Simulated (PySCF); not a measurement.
# Electric field gradients of Tc(PH2)(CO)5 (SMILES [O+]#[C-]->[Tc]([PH2])(<-[C-]#[O+])(<-[C-]#[O+])(<-[C-]#[O+])<-[C-]#[O+])

Geometry (Å), atoms numbered from 1 in this order:
```xyz
14

Tc   -0.001   -0.149   -0.347
P    -0.003   -0.128    2.236
H     1.027    0.847    2.437
H    -1.036    0.844    2.436
C     0.001   -0.142   -2.294
O     0.003   -0.119   -3.438
C     1.979   -0.177   -0.205
O     3.113   -0.192   -0.094
C    -1.982   -0.117   -0.211
O    -3.115   -0.096   -0.102
C     0.026    1.825   -0.142
O     0.042    2.953    0.018
C    -0.029   -2.132   -0.189
O    -0.044   -3.263   -0.062
```

Calculated values (PySCF integrals, density fitting): field gradients with picture change, PBE0/pcSseg-1 (x2c-TZVPall-2c with s functions decontracted on Tc), 2c X2C, spin–orbit coupling included (SNSO), isolated molecule, finite nuclei, structure from PBE0-D3(BJ)/def2-SVP.

Quadrupole moments (barn): 99Tc -0.129, 17O -0.02558. Density functionals give field gradients at transition metals only roughly, most of all for d10 centres.

Problem. Give Vzz, the asymmetry η and eQq/h.

Solution. 
| nucleus | atoms | Vzz (au) | η | eQq/h (MHz) |
| --- | --- | --- | --- | --- |
| 99Tc | Tc1 | -0.433 | 0.23 | 13.13 |
| 17O | O6 | -0.214 | 0.22 | 1.28 |
| 17O | O8/O10/O12/O14 | -0.291 | 0.64 | 1.75 |

Problem. What do the heavy atoms' gradients become without picture change?

Solution. 
```json
{"atoms": "Tc1", "with picture change": "-0.433", "without": "-0.408"}
```

Vzz in au. Without picture change the untransformed operator acts on decoupled orbitals, whose amplitude near the nucleus is too large, though p and d parts of opposite sign can make the total fall.

The PySCF run behind this (14 atoms in its input) took 6.3 min of wall time on one thread of AMD EPYC 9R14, with a peak memory of 2.2 GiB. The host was shared with other jobs, which can slow a run.
